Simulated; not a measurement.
A set of 12 reactions (atomization), with CCSD(T)/CBS values in kJ/mol:

```tsv
reaction	ΔE
`BB(N)S[SiH3]` → 2 B• + 7 H• + N• + S• + Si•	4058.9
`[SiH3][SiH2]B1C[SiH2]1` → B• + C• + 9 H• + 3 Si•	4440.9
`C[O][InH][CH2]F` → 2 C• + F• + 6 H• + In• + O•	3702.3
`CC(F)([SiH3])Cl` → 2 C• + Cl• + F• + 6 H• + Si•	3798.3
`O=[C](S)[GeH3]` → C• + Ge• + 4 H• + O• + S•	2612.3
`[F][InH][CH]([SiH3])Cl` → C• + Cl• + F• + 5 H• + In• + Si•	2978.3
`O=C(Cl)c1ccc(Cl)cc1` → 7 C• + 2 Cl• + 4 H• + O•	6667.5
`O=C[SiH2][SiH](O)Cl` → C• + Cl• + 5 H• + 2 O• + 2 Si•	3967.2
`BrC1[SiH2][SiH2]1` → Br• + C• + 5 H• + 2 Si•	2719.1
`BCO[SiH2][SiH3]` → B• + C• + 9 H• + O• + 2 Si•	4696.6
`N[SiH2][CH2][AlH2]` → Al• + C• + 8 H• + N• + Si•	3885.6
`C[OH+][Al-]([OH])([OH])[OH]` → Al• + C• + 7 H• + 4 O•	5070.2
```

Program: an electronic-structure code. Geometries: PBE0-D4/def2-TZVP. ΔE: electronic, gas phase. CBS: MP2 limit from def2 TZ/QZ plus the TZ coupled-cluster correction, frozen cores. This one scheme is used for every species, atoms too. For atomizations the MP2-based limit and the directly extrapolated one differ by several kJ/mol either way, and by 10 to 25 for some Ge, Se and Sn compounds, so smaller differences from it don't rank the levels. DFT in def2-TZVPP. B3LYP here is the variant with VWN-RPA as its local correlation; programs differ in this. Open shells (•) are unrestricted, without spin–orbit coupling. Spin–orbit coupling would lower the free atoms: a little for Al, B, C, Cl, F, O, S, Si; clearly for Br, Ge; strongly for In. Elements past krypton have def2 core potentials. Bonds to Br, Ge, In are less sure, by a few kJ/mol each and by 10 to 20 or more in all where they break to atoms, as the def2 sets lack core-valence functions. Scalar relativity is left out up to krypton. Each species was taken in one conformer, which may not be the lowest. Close contacts that the SMILES don't draw, and that count in the energies: S···B 2.23 Å in `BB(N)S[SiH3]`.

Problem. Give the mean, mean absolute and largest difference (level minus CCSD(T)/CBS, kJ/mol) for: LDA (SPW92), BLYP-D4, r2SCAN-D4, PBE0-D4, B3LYP-D4, r2SCANh-D4, r2SCAN0-D4, ωB97X-V, ωB97M-V, PBE, r2SCAN, B3LYP, LC-ωPBE, CCSD(T)/def2-SVP. (Estimate.)

Solution. The program gave:
| level | mean | mean absolute | largest |
| --- | --- | --- | --- |
| LDA (SPW92) | 583.5 | 583.5 | 1255.6 |
| BLYP-D4 | -17.5 | 34.5 | 78.3 |
| r2SCAN-D4 | 16.6 | 27.9 | 117.8 |
| PBE0-D4 | -5.3 | 41.6 | 177.0 |
| B3LYP-D4 | -11.2 | 25.8 | -65.2 |
| r2SCANh-D4 | -11.5 | 28.9 | -79.8 |
| r2SCAN0-D4 | -51.3 | 51.5 | -145.6 |
| ωB97X-V | 15.6 | 23.4 | -47.2 |
| ωB97M-V | 8.3 | 17.6 | 54.6 |
| PBE | 39.1 | 53.8 | 326.4 |
| r2SCAN | 9.8 | 25.0 | 104.8 |
| B3LYP | -55.3 | 55.3 | -102.4 |
| LC-ωPBE | -26.2 | 33.6 | -74.4 |
| CCSD(T)/def2-SVP | -248.9 | 248.9 | -351.6 |

The largest T1 diagnostic in the set is 0.018, for Al• (customary mark 0.045).

CCSD(T)/CBS is a level of theory with its own doubt, and the functionals carry their triple-zeta basis error, so these figures describe this set and don't rank the functionals.

Wall times of runs on species here (8 to 14 atoms): BLYP-D4/def2-TZVPP single point (12 runs), 1.2 to 4.5 s each on 2 to 4 threads, plus one NVIDIA H100 GPU for one of the runs; r2SCAN-D4/def2-TZVPP single point (12 runs), 2.7 to 8 s each on 2 to 4 threads, plus one NVIDIA H100 GPU for one of the runs; r2SCAN0-D4/def2-TZVPP single point (12 runs), 3.1 to 10 s each on 2 to 4 threads, plus one NVIDIA H100 GPU for one of the runs; wB97X-V/def2-TZVPP single point (12 runs), 4.2 to 15 s each on 2 to 4 threads, plus one NVIDIA H100 GPU for one of the runs; wB97M-V/def2-TZVPP single point (12 runs), 4.3 to 24 s each on 2 to 4 threads, plus one NVIDIA H100 GPU for one of the runs; CCSD(T)/def2-TZVPP single point (12 runs), 25 s to 19 min each on 2 to 4 threads, plus one NVIDIA H100 GPU for one of the runs. They ran on various AMD EPYC, Arm Neoverse and Intel Xeon processors. The hosts and some GPUs were shared, so the times are rough. The program was a development build.
